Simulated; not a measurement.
The gradient vanishes at this geometry of SH4 (point group D4h).

```xyz
5

S      0.0000     0.0000     0.0000
H      1.3880     0.0000     0.0000
H      0.0000     1.3880     0.0000
H     -1.3880     0.0000     0.0000
H      0.0000    -1.3880     0.0000
```
Charge 0, spin multiplicity 1.

Question: Minimum or saddle, according to r2SCAN/def2-TZVP, restricted?

Answer: First-order saddle, 452i cm⁻¹. Modes (cm⁻¹): 452i, 1073, 1478, 1478, 1806, 2125, 2216, 2216, 2380. The lowest imaginary mode moves mainly H2, H3, H4, H5. Stepping along it and relaxing lowers the energy by 1.15 kcal/mol: the bonds are kept, in a shape that is four-coordinate with largest angles of 157° and 157° (that point against this one: sorted bond angles differing by up to 23°), and the point group is then C4v (minimum).
